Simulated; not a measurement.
Four-centre ligand exchange

Start structure (GeAsH₇, singlet), relaxed at PBE0-D4/def2-TZVP:

```xyz
9
angstrom
Ge -1.4381 1.1644 -0.6042
H -1.2552 -0.3282 -0.9174
H -2.6673 1.6887 -1.3618
H -1.6479 1.3486 0.9036
H -0.1916 1.9366 -1.0540
H 0.7982 -2.1478 1.1576
As 1.5753 -0.8720 0.8713
H 2.8393 -1.4259 1.5126
H 1.9873 -1.3645 -0.5077
```

The step: AsH₃ + GeH₄ → GeAsH₅ ([GeH3][AsH2]) + H₂; bonds formed: Ge1–As7, H2–H6; bonds broken: Ge1–H2, H6–As7. Program: an electronic-structure code. Basis: def2-TZVPP and def2-QZVPP. Cores are frozen in the correlated methods. Filled d shells of the heavier atoms are correlated. The def2 sets are not built for correlating such inner shells, so the correlated values are less sure here. Extrapolation: Hartree–Fock as exp(−7.88 √X), correlation as X^−2.97. Energies below are by CCSD(T) at an estimated basis limit (MP2 extrapolated from triple and quadruple zeta, plus CCSD(T) − MP2 in triple zeta).

What are the electronic barrier and the energy of the step, from the start structure to the end structure? (Judge from chemistry; the value comes from the calculation.)

By the calculation: Barrier 2.583 eV; step energy -0.156 eV (downhill); reverse barrier, their difference, 2.739 eV. Barrier and step energy count from the start structure, the reverse barrier from the end structure.

The saddle point: One imaginary mode of 1207i cm⁻¹.
```
   pair  start (Å)  saddle (Å)  end (Å)
Ge1–As7       3.92        2.84     2.43
  H2–H6       3.44        0.99     0.75
 Ge1–H2       1.54        1.86     4.07
 H6–As7       1.52        1.79     3.29
```

Zero-point energy (harmonic, PBE0-D4): ZPE is 1.427 eV at the start and 1.380 eV at the saddle, so the barrier goes from 2.583 to 2.536 eV.

The T1 diagnostic stays at or below 0.012. The end structure is not quite a true minimum (one mode of 29i cm⁻¹).

Labels in which every atom is bracketed show which atoms are joined, not bond orders.

For scale, one of the runs: CCSD(T)/def2-TZVPP, 194 basis functions, launched by `dft run in.yaml --threads 4 --pin off --events-out ev --progress --plain --max-ram 9574MiB`. Hardware: 4 CPU threads of an Arm Neoverse V2, shared host. Wall time 52 s; peak host memory 2.2 GiB.
